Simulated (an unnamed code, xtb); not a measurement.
One start relaxed at several levels (xtb for GFN2-xTB, else the unnamed code in def2-TZVP with def2 ECPs; the unnamed code runs restricted): Ta(O)F3 (intended: SMILES [O]=[Ta]([F])([F])[F]), bond Ta1-F4 stretched by 0.9 A.

```xyz
5

Ta    -0.0998     0.1566    -0.0266
O     -1.0599     0.2120    -1.4295
F      1.1241     1.5246    -0.0758
F      1.2104    -2.2407     0.0860
F     -1.1750     0.3477     1.4458
```
Charge 0, spin multiplicity 1.

Bonds are judged by distance (1.2 times the sum of covalent radii, 1.32 for bridging hydrogen, 1.5 where pieces are held stiffly; atoms across a flat four-ring of two O, N, S or halogen bridges, and doubly bridged s-block atoms, are not joined).

```json
[
 {"level": "GFN2-xTB", "first stationary point": "minimum", "lowering from it (kcal/mol)": "0.0", "final structure": "same bonds", "point group": "C3v", "F–Ta bonds (Å)": "1.837", "O–Ta bonds (Å)": "1.701", "lowest mode (cm⁻¹)": "135", "rough cost (core-s, shared machine)": "-"},
 {"level": "PBE", "first stationary point": "minimum", "lowering from it (kcal/mol)": "0.0", "final structure": "same bonds", "point group": "C3v", "F–Ta bonds (Å)": "1.883", "O–Ta bonds (Å)": "1.728", "lowest mode (cm⁻¹)": "166", "rough cost (core-s, shared machine)": "100"},
 {"level": "PBE0", "first stationary point": "minimum", "lowering from it (kcal/mol)": "0.0", "final structure": "same bonds", "point group": "C3v", "F–Ta bonds (Å)": "___", "O–Ta bonds (Å)": "___", "lowest mode (cm⁻¹)": "___", "rough cost (core-s, shared machine)": "200"}
]
```

### Question
Estimate the withheld PBE0 entries.

### Answer

- PBE0, F–Ta bonds (Å): 1.867
- PBE0, O–Ta bonds (Å): 1.707
- PBE0, lowest mode (cm⁻¹): 171

Spin–orbit coupling is left out, which matters for heavy atoms.
